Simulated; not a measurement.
Reactions of C4H7AlO, SMILES `C#CO[CH2][AlH][CH3]`.

Computed with an electronic-structure code on PBE0-D4/def2-TZVP structures; ΔE is electronic, products minus reactants. CCSD(T)/CBS adds triple-zeta CCSD(T) − MP2 to the extrapolated MP2 energy (def2 sets, frozen cores). This one scheme is used for every species. DFT in def2-TZVPP. One conformer a species, not always the lowest.

| reaction | CCSD(T)/CBS(def2) (eV) |
| --- | --- |
| `C#CO[CH2][AlH][CH3]` + CH₄ → `[CH3][AlH][CH3]` + `C#COC` | 0.25 |
| `C#CO[CH2][AlH][CH3]` + `O[SiH2]O` → `[CH3][AlH][O][SiH2]O` + `C#COC` | -1.55 |
| `C#CO[CH2][AlH][CH3]` + `C[SiH2]O` → `[CH3][AlH][O][SiH2]C` + `C#COC` | -1.57 |
| `C#CO[CH2][AlH][CH3]` + `CBN` → `CB[NH][AlH][CH3]` + `C#COC` | -0.68 |
| `C#CO[CH2][AlH][CH3]` + `NC[SiH3]` → `[CH3][AlH][NH]C[SiH3]` + `C#COC` | ? |
| `C#CO[CH2][AlH][CH3]` + H–F → `[CH3][AlH][CH2]F` + `C#CO` | 0.60 |
| `C#CO[CH2][AlH][CH3]` + `BO` → `B[O][AlH][CH3]` + `C#COC` | ? |

(1) Fill in the missing values. (Estimate.)

Largest T1 diagnostic: 0.014, for `BO`.

Results:

(1) The calculation gave: `C#CO[CH2][AlH][CH3]` + `NC[SiH3]` → `[CH3][AlH][NH]C[SiH3]` + `C#COC`: -0.86 eV; `C#CO[CH2][AlH][CH3]` + `BO` → `B[O][AlH][CH3]` + `C#COC`: -1.32 eV.

Wall-clock times of runs on species here (2 to 15 atoms): PBE0-D4/def2-TZVPP single point (17 runs), 0.15 to 4.7 s each; PBE0-D4/def2-TZVP vibrational analysis (14 runs), 1.2 s to 2.4 min each. They ran on 2 to 4 threads of various AMD EPYC, Arm Neoverse and Intel Xeon processors (where recorded). Some hosts were shared, so the times are rough. The program was a development build.
